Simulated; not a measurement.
Task: The francium ion Fr4+, [Hg] 6p3. All-electron calculation, non-relativistic Kohn-Sham, r2SCAN, spin-polarised, spherical densities, point nucleus; meta-GGA in the generalised Kohn-Sham scheme. Program: a radial shooting solver on a logarithmic mesh with Libxc functionals. Every spin shell is full or empty, so the densities are truly spherical. Functionals are evaluated on that one density, not self-consistently. Rank these orbital-free kinetic functionals by their error against the exact value of the orbitals, and give that value: Thomas-Fermi, von Weizsacker, TF + vW, APBEK, revAPBEK, Thakkar, Pearson, PG1, DePristo-Kress.

Result: Exact: 22472.1 hartree. From best to worst, with 100 (|E| - |E exact|)/|E exact| (equal figures are ties): APBEK +0.07, DePristo-Kress -0.18, revAPBEK +0.20, Thakkar -0.78, Pearson -0.79, Thomas-Fermi -4.47, PG1 +12.04, TF + vW +29.96, von Weizsacker -65.56.

The calculation behind this needed 0.26 s (wall time) on one thread (processor not recorded).
